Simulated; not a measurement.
Starting geometry of a relaxation: C2H8Ga2 (intended: SMILES [CH3][GaH][CH2][GaH2]), torsions set: C1-Ga2-C3-Ga4 = -120 deg, H5-C1-Ga2-C3 = -60 deg, Ga2-C3-Ga4-H11 = -60 deg.

```xyz
12

C      0.8236     1.5192     1.5537
Ga    -0.1926    -0.1247     0.9705
C      0.4742    -1.1153    -0.6662
Ga    -0.8390    -1.1902    -2.0618
H      1.8690     1.2714     1.7936
H      0.7325     2.3152     0.8031
H      0.3544     1.8872     2.4972
H     -1.8438     0.0437     1.0319
H      1.4283    -0.6973    -1.0069
H      0.7010    -2.1524    -0.3078
H     -2.2790    -1.9371    -1.7117
H     -1.2286     0.1803    -2.8957
```
Charge 0, spin multiplicity 1.

Calculation: B3LYP (VWN5)-D3(BJ)/def2-TZVP, restricted.

After 39 energy evaluations the energy has fallen by 21.8 kcal/mol and the intended bonds are there. The end point (C1): probably a shallow saddle point (26i cm⁻¹; another run reaches a lower structure with the same bonds). The set torsions now read -88, -37, -91°.

Final geometry:
Distances (Å): C1–Ga2 1.983, C1–H5 1.091, C1–H6 1.095, C1–H7 1.090, Ga2–C3 1.981, Ga2–H8 1.578, C3–Ga4 1.967, C3–H9 1.093, C3–H10 1.092, Ga4–H11 1.574, Ga4–H12 1.575; angles (°): Ga2–C1–H5 111.2, Ga2–C1–H6 108.9, Ga2–C1–H7 112.3, H5–C1–H6 107.3, H5–C1–H7 109.2, H6–C1–H7 107.8, C1–Ga2–C3 119.4, C1–Ga2–H8 121.7, C3–Ga2–H8 118.9, Ga2–C3–Ga4 113.9, Ga2–C3–H9 107.4, Ga2–C3–H10 108.1, Ga4–C3–H9 108.1, Ga4–C3–H10 108.5, H9–C3–H10 110.8, C3–Ga4–H11 120.3, C3–Ga4–H12 119.7, H11–Ga4–H12 119.9.

Bonds are judged by distance (1.2 times the sum of covalent radii, 1.32 for bridging hydrogen, 1.5 where pieces are held stiffly; atoms across a flat four-ring of two O, N, S or halogen bridges, and doubly bridged s-block atoms, are not joined).
